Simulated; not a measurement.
No92+, configuration [Ne] (the NIST ground configuration). Method: non-relativistic Kohn-Sham, LB94 model potential, spin-polarised, spherical densities, point nucleus; relativity is left out, which matters for an element this heavy; computed with a radial shooting solver on a logarithmic mesh with Libxc functionals.

Radial electron density D(r) = 4 pi r^2 rho(r):

```
   r/bohr * D(r) (the largest magnitude, 148, reaches the edge; | marks zero)
  0.00117 |   *
 0.001417 |    *
 0.001717 |      *
 0.002081 |         *
 0.002501 |            *
  0.00303 |                *
 0.003672 |                     *
 0.004449 |                           *
  0.00539 |                                 *
 0.006531 |                                       *
 0.007914 |                                           *
 0.009589 |                                              *
  0.01162 |                                              *
  0.01408 |                                            *
  0.01706 |                                         *
  0.02067 |                                        *
  0.02504 |                                         *
  0.03035 |                                              *
  0.03677 |                                                    *
  0.04455 |                                                      *
  0.05355 |                                                 *
  0.06489 |                                     *
  0.07862 |                     *
  0.09526 |         *
   0.1154 |  *
   0.1399 |*
   0.1695 *
   0.2053 *
```

D(r) has 2 maxima, at r = 0.0107, 0.0435 bohr, and minima at 0.0212 bohr, inside which lie 2.07 electrons.

The run behind this took 0.07 s of wall time on one thread (processor not recorded).
